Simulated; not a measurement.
Effect of the nuclear size on the seaborgium ion Sg8+, [Rn] 5f12. All-electron calculation, Dirac Kohn-Sham, LDA (Slater exchange, Perdew-Wang correlation), spin-unpolarised, spherical densities, finite nucleus; open shells fill j = l - 1/2 first; Fermi nuclear charge, rms radius 5.97 fm. Program: a radial shooting solver on a logarithmic mesh with Libxc functionals. The rms radius is varied about that value; shifts are against it.

| rms radius (fm) | total energy shift (eV) | density at nucleus (e/bohr^3) | 1s1/2 shift (meV) | 2s1/2 shift (meV) | 5p1/2 shift (meV) | 6s1/2 shift (meV) | 6p1/2 shift (meV) | 6p3/2 shift (meV) | 7s1/2 (empty) shift (meV) |
|---|---|---|---|---|---|---|---|---|---|
| 4.8687 | -499 | 2.404e+07 | -183000 | -36300 | -91.3 | -166 | -16.7 | 9.64 | -46.2 |
| 5.6742 | -135 | 2.127e+07 | -49600 | -9810 | -24.8 | -45.0 | -4.54 | 2.61 | -12.5 |
| 5.9666 | 0 | 2.043e+07 | 0.000 | 0.000 | 0.000 | 0.000 | 0.000 | 0.000 | 0.000 |
| 6.5394 | 268 | 1.898e+07 | 98600 | 19500 | 49.5 | 89.3 | 9.06 | -5.19 | 24.8 |
| 6.7542 | 370 | 1.849e+07 | 136000 | 26900 | 68.3 | 123 | 12.5 | -7.16 | 34.2 |

Slopes of the eigenvalues against <r^2> in GHz/fm^2, as finite differences over the two radii next to the reference (eigenvalue slopes, not the field-shift constants of lines): 1s1/2 3390000, 2s1/2 670000, 5p1/2 1700, 6s1/2 3070, 6p1/2 311, 6p3/2 -178, 7s1/2 (empty) 852.

Cost: 5 timed runs behind this needed 0.25 to 0.26 s of wall time each (median 0.25 s), on one thread of Arm Neoverse N1. The hosts were shared with other jobs.
